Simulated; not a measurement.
```xyz
10

B     0.401    0.619    1.776
B     0.068    0.106    0.301
C    -0.203   -1.041   -0.715
C    -0.230    0.372   -1.202
H    -0.467    0.874    2.564
H     1.530    0.769    2.151
H     0.636   -1.674   -0.989
H    -1.140   -1.580   -0.620
H    -1.186    0.824   -1.449
H     0.590    0.730   -1.817
```

The species carries charge 0 and has multiplicity 1.

List the PBE0/def2-TZVPP orbital energies in eV (the Gaussian-basis code of the program). (An estimate is asked.)

The calculation gave: Occupied: -278.18, -278.18, -184.41, -184.20, -22.52, -16.86, -14.54, -13.36, -13.27, -10.46, -10.38, -9.66, -8.14, -7.36. Lowest empty: -1.50, -1.01, 1.09, 2.15, 2.17, 2.45, 3.39, 3.62.
